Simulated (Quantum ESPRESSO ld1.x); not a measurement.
Results of a calculation; reference values are marked as such.
All-electron atom: Th II in [Rn] 6d1 7p2 (not the ground configuration). Code: ld1.x of Quantum ESPRESSO 7.5. Model: scalar-relativistic Kohn-Sham, LDA (Slater exchange, Perdew-Wang correlation), spin-polarised, spherical densities, point nucleus; open shells are filled with parallel spins first.

X-ray form factor f0, the Fourier transform of the density (f0(0) = 89):

| sin(theta)/lambda (1/angstrom) | f0 (electrons) |
|---|---|
| 0.05 | 87.251 |
| 0.1 | 83.408 |
| 0.15 | 79.226 |
| 0.2 | 75.066 |
| 0.25 | 70.944 |
| 0.3 | 67.011 |
| 0.4 | 60.086 |
| 0.5 | 54.259 |
| 0.6 | 49.171 |
| 0.8 | 40.745 |
| 1 | 34.342 |
| 1.25 | 28.204 |
| 1.5 | 23.381 |
| 2 | 17.054 |

The run behind this took 2 s on one thread (processor not recorded).
